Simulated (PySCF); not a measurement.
Ligands exchanged one at a time, In N(CH3)2-SH. Gas-phase values, no solvent. One relaxed conformer stands for each flexible species; it need not be the lowest. Strings in code marks are SMILES.

Computed with PBE-D3(BJ)/def2-TZVP // PBE0-D3(BJ)/def2-SVP (PySCF 2.14.0). Excitations are Tamm–Dancoff values on a coarser integration grid. The basis has no diffuse functions, so Rydberg states are missing or too high.

```json
[
 {"species": "0 of 3 N(CH3)2 replaced by SH (`C[N](C)[In]([N](C)C)[N](C)C`)", "S1 oscillator strength": "0.008", "HOMO (eV)": "-4.39", "brightest of the four lowest singlets (TDA) (eV)": "3.88", "HOMO–LUMO gap (eV)": "2.77"},
 {"species": "1 of 3 N(CH3)2 replaced by SH (`[SH][In]([N](C)C)[N](C)C`)", "S1 oscillator strength": "[?]", "HOMO (eV)": "-4.58", "brightest of the four lowest singlets (TDA) (eV)": "3.96", "HOMO–LUMO gap (eV)": "2.65"},
 {"species": "2 of 3 N(CH3)2 replaced by SH (`C[N](C)[In]([SH])[SH]`)", "S1 oscillator strength": "[?]", "HOMO (eV)": "-5.00", "brightest of the four lowest singlets (TDA) (eV)": "[?]", "HOMO–LUMO gap (eV)": "2.70"},
 {"species": "3 of 3 N(CH3)2 replaced by SH (`[SH][In]([SH])[SH]`)", "S1 oscillator strength": "0.000", "HOMO (eV)": "-6.38", "brightest of the four lowest singlets (TDA) (eV)": "–", "HOMO–LUMO gap (eV)": "3.66"}
]
```

Complete the blanks.


- 1 of 3 N(CH3)2 replaced by SH (`[SH][In]([N](C)C)[N](C)C`), S1 oscillator strength: 0.002
- 2 of 3 N(CH3)2 replaced by SH (`C[N](C)[In]([SH])[SH]`), S1 oscillator strength: 0.003
- 2 of 3 N(CH3)2 replaced by SH (`C[N](C)[In]([SH])[SH]`), brightest of the four lowest singlets (TDA) (eV): 4.16
